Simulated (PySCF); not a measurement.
## Electron correlation in Po³⁺ (polonium, charge +3)

[Xe] 4f14 5d10 6s2 6p1, 2P determinant. Calculation: PySCF 2.14, in x2c-TZVPPall (11s7p6d3f, 83 functions); the spin-free X2C one-electron Hamiltonian (Gaussian nucleus). Frozen: [Kr] 4d10 4f14; 21 electrons correlated.

```
  level  correlation energy (mhartree)
   CCSD                        -461.26
    (T)                          -6.83
CCSD(T)                        -468.09
```

Diagnostics: T1 = 0.0054, D1 = 0.0246, largest double amplitude 0.055.

Task: Is a single reference adequate?

Result: Yes, within this model without spin-orbit coupling: T1 lies below 0.03 and no double amplitude reaches 0.07.

This basis was not built for core-valence correlation, so the inner-shell part is incomplete.
